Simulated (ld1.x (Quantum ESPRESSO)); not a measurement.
## Plane-wave convergence, TM potential for Cm (Z = 96)

- Element: curium
- Generator: ld1.x (Quantum ESPRESSO) 7.5
- Type: norm-conserving Troullier–Martins (Kleinman–Bylander form)
- Functional: LDA (PZ)
- Relativity: fully relativistic
- Frozen core: [Rn]
- Valence charge: 10
- Reference configuration: 5f7 6d1 7s2 7p0
- Partial waves: 7s (bound): rc 3.05 bohr; 7p (bound, empty): rc 4.20 bohr; 6d (bound): rc 2.60 bohr; 5f (bound): rc 0.90 bohr
- Local potential: the f channel
- Core correction: a·sin(br)/r model core inside 0.85 bohr

Open shells are filled in proportion to 2j + 1 (rel_dist='average').

The pseudo-atom Hamiltonian at the reference potential is diagonalised in spherical Bessel functions j_l(qr) that vanish at 20 bohr, with q² up to the cutoff. All-electron valence levels (Ry): 7s -0.3466, 7p1/2 -0.1275, 7p3/2 -0.0761, 6d3/2 -0.1881, 6d5/2 -0.1454, 5f5/2 -0.5542, 5f7/2 -0.4514.

How do the lowest levels (Ry) of each channel move with the cutoff, and are there ghosts?

```
cutoff (Ry)      s #1      s #2     s #3     s #4   p1/2 #1  p1/2 #2  p1/2 #3   p3/2 #1  p3/2 #2  p3/2 #3  d3/2 #1  d3/2 #2  d3/2 #3  d5/2 #1  d5/2 #2  d5/2 #3  f5/2 #1  f7/2 #1  f7/2 #2  Σ f·Δε (mRy)
          8  -19.8831   -0.3454  -0.0011   0.1080   -3.5892  -0.1273   0.0412   -4.8405  -0.0760   0.0543  -0.1729   0.0531   0.1554  -0.1376   0.0554   0.1606   0.0985   0.0985   0.2064        4159.1
         15  -31.2859   -0.3467  -0.0015   0.1066  -10.7172  -0.1275   0.0411  -11.5673  -0.0760   0.0542  -0.1879   0.0520   0.1530  -0.1453   0.0548   0.1590   0.0984   0.0984   0.2057        4145.9
         25  -41.1580   -2.7956  -0.3466  -0.0008  -17.5481  -0.1275   0.0410  -18.2361  -0.0760   0.0024  -0.1880   0.0520   0.1530  -0.1454   0.0548   0.1590   0.0983   0.0983   0.2046        4145.0
         35  -47.2397   -5.7048  -0.3466  -0.0009  -22.5277  -0.1459  -0.1275  -23.0989  -1.0439  -0.0760  -0.1881   0.0520   0.1529  -0.1454   0.0548   0.1590   0.0982   0.0982   0.2015        4143.9
         50  -52.2211   -9.0979  -0.3466  -0.0010  -27.0344  -1.5387  -0.1275  -27.5073  -2.4169  -0.0760  -0.4938  -0.1881   0.0521  -1.3821  -0.1454   0.0548   0.0957   0.0957   0.1330        4126.3
         70  -54.6607  -11.5732  -0.3466  -0.0011  -30.4883  -3.0032  -0.1275  -30.8922  -3.8249  -0.0760  -3.3098  -0.1881   0.0520  -4.1780  -0.1454   0.0548  -0.1358  -0.1358   0.0990        2506.2
        100  -55.7525  -13.4385  -0.3466  -0.0012  -32.8426  -4.2921  -0.1275  -33.2023  -5.0596  -0.0760  -5.5431  -0.1881   0.0520  -6.3467  -0.1454   0.0548  -0.3581  -0.3581   0.0988         949.9
        140  -55.9931  -14.3756  -0.3466  -0.0013  -33.5716  -4.8309  -0.1275  -33.9170  -5.5734  -0.0760  -6.6941  -0.1881   0.0520  -7.4586  -0.1454   0.0548  -0.4485  -0.4485   0.0987         316.9
        180  -56.0046  -14.5857  -0.3466  -0.0014  -33.7009  -4.9866  -0.1275  -34.0430  -5.7208  -0.0760  -6.9789  -0.1881   0.0520  -7.7330  -0.1454   0.0548  -0.4808  -0.4808   0.0987          91.1
        260  -56.0076  -14.6217  -0.3466  -0.0014  -33.7130  -5.0283  -0.1275  -34.0545  -5.7598  -0.0760  -7.0482  -0.1881   0.0520  -7.7989  -0.1454   0.0548  -0.4935  -0.4935   0.0987           1.8
        400  -56.0102  -14.6243  -0.3466  -0.0014  -33.7151  -5.0293  -0.1275  -34.0566  -5.7608  -0.0760  -7.0493  -0.1881   0.0520  -7.7999  -0.1454   0.0548  -0.4938  -0.4938   0.0987           0.0
```

Result: ghost states, extra bound levels that the all-electron valence spectrum of the same l lacks: s at -762.1 eV, p3/2 at -463.4 eV, p1/2 at -458.7 eV, s at -199.0 eV, d5/2 at -106.1 eV and 3 more (a true bound ghost makes a file unfit for plane-wave use); 10 mRy is reached at 230 Ry and 1 mRy at 300 Ry.

Note: ghost states, extra bound levels that the all-electron valence spectrum of the same l lacks: s at -762.1 eV, p3/2 at -463.4 eV, p1/2 at -458.7 eV, s at -199.0 eV, d5/2 at -106.1 eV and 3 more. A true bound ghost makes a file unfit for plane-wave use. The potential misses its own reference levels by up to 0.8 eV. 2 of 7 tests not solved or not reliable.

Run time: the calculation behind this needed 4.6 s of wall time on one thread (processor not recorded).
